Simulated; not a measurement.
The input:
Input:
```yaml
crystal:
  periodic: [false, false, false]
  atoms:
    - {symbol: Ge, position_ang: [-0.00000000, -0.00000000, -0.04941072]}
    - {symbol: H, position_ang: [0.00000000, 0.00000000, 1.58114315]}
basis:
  gaussian:
    orbitals: 6-31G*
hamiltonian:
  xc: hf
total_charge: 1
```

Question: Estimate the number of basis functions that HF/6-31G* in the program returns for this input.

Answer: 37

Question: Predict the total energy from HF/6-31G*.

Answer: -2075.3382 Eh
